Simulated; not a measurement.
Reactions of `CC[SiH](F)I`.

Gas-phase electronic energies from the program, PBE0-D4/def2-TZVP geometries. CCSD(T)/CBS is the MP2 limit (def2-TZVPP, def2-QZVPP) plus CCSD(T) − MP2 in def2-TZVPP, frozen cores. This one scheme is used for every species, atoms too. DFT in def2-TZVPP. B3LYP here is the variant with VWN-RPA as its local correlation; programs differ in this. Open shells (•) are unrestricted, without spin–orbit coupling. Spin–orbit coupling would lower the free atoms: a little for C, F, Si; strongly for I. def2 core potentials past Kr. Bonds to I are less sure, by a few kJ/mol each and by 10 to 20 or more in all where they break to atoms, as the def2 sets lack core-valence functions. One conformer a species, not always the lowest. Close contacts that the SMILES don't draw, and that count in the energies: I···B 2.62 Å in `B[SiH](F)I`.

```json
{"reaction": "`CC[SiH](F)I` → 2 C• + F• + 6 H• + I• + Si•", "PBE0-D4 (kJ/mol)": "4050", "ωB97X-V (kJ/mol)": "4057", "B3LYP-D4 (kJ/mol)": "4035", "CCSD(T)/CBS(def2) (kJ/mol)": "4066"}
{"reaction": "`CC[SiH](F)I` + H₂ → `CC[SiH2]F` + HI", "PBE0-D4 (kJ/mol)": "78", "ωB97X-V (kJ/mol)": "72", "B3LYP-D4 (kJ/mol)": "73", "CCSD(T)/CBS(def2) (kJ/mol)": "80"}
{"reaction": "`CC[SiH](F)I` → `F[SiH2]I` + `C=C`", "PBE0-D4 (kJ/mol)": "174", "ωB97X-V (kJ/mol)": "166", "B3LYP-D4 (kJ/mol)": "149", "CCSD(T)/CBS(def2) (kJ/mol)": "156"}
{"reaction": "`CC[SiH](F)I` + BH₃ → `B[SiH](F)I` + `CC`", "PBE0-D4 (kJ/mol)": "-4", "ωB97X-V (kJ/mol)": "16", "B3LYP-D4 (kJ/mol)": "9", "CCSD(T)/CBS(def2) (kJ/mol)": "13"}
```

Largest T1 diagnostic: 0.012, for `B[SiH](F)I`.

Wall-clock times of runs on species here (2 to 11 atoms): PBE0-D4/def2-TZVPP single point (9 runs), 0.05 to 5.5 s each on 2 threads; PBE0-D4/def2-TZVP vibrational analysis (8 runs), 0.15 s to 2.3 min each on 2 threads, plus one NVIDIA H100 GPU for one of the runs. They ran on AMD EPYC 7R13 or Arm Neoverse V1 (where recorded). Some hosts and some GPUs were shared, so the times are rough. The program was a development build.
